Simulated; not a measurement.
Reactions of C3H6FNSi, SMILES `C=NC(F)=C[SiH3]`.

Isolated molecules relaxed with PBE0-D4/def2-TZVP; ΔE leaves out vibrations. CCSD(T)/CBS is the MP2 limit (def2-TZVPP, def2-QZVPP) plus CCSD(T) − MP2 in def2-TZVPP, frozen cores. This one scheme is used for every species, atoms too. Double bonds are as drawn, so ΔE can hold a change between cis and trans. Open shells (•) are unrestricted, without spin–orbit coupling. Spin–orbit coupling would lower the free atoms: a little for C, F, Si. One conformer a species, not always the lowest.

Order these by ΔE at CCSD(T)/CBS, lowest first. (An estimate is asked.)
A. `C=N/C(F)=C/[SiH3]` + `N=C=O` → `O=C=N[SiH3]` + `C=NC(=C)F`
B. `C=N/C(F)=C/[SiH3]` → `C[Si](C)(F)C#N`
C. `C=N/C(F)=C/[SiH3]` + NH₃ → `N/C(F)=C/[SiH3]` + `C=N`
D. `C=N/C(F)=C/[SiH3]` → 3 C• + F• + 6 H• + N• + Si•
E. `C=N/C(F)=C/[SiH3]` + H₂ → `C=NC(=C)F` + SiH₄
F. `C=N/C(F)=C/[SiH3]` + HCl → `F/C(Cl)=C\[SiH3]` + `C=N`
G. `C=N/C(F)=C/[SiH3]` + `[Cl][AlH][Cl]` → `[SiH3][Al]([Cl])[Cl]` + `C=NC(=C)F`

B (-418.3 kJ/mol), A (-81.6 kJ/mol), E (-15.7 kJ/mol), G (-7.2 kJ/mol), C (+12.7 kJ/mol), F (+47.3 kJ/mol), D (+4623.2 kJ/mol).

Largest T1 diagnostic: 0.018, for `N=C=O`.

Wall-clock times of runs on species here (2 to 12 atoms): PBE0-D4/def2-TZVPP single point (14 runs), 0.05 to 7 s each; MP2/def2-QZVPP single point (7 runs), 9 to 32 s each. They ran on 2 to 4 threads of various AMD EPYC, Arm Neoverse and Intel Xeon processors (where recorded). Some hosts were shared with other jobs. The program was a development build.
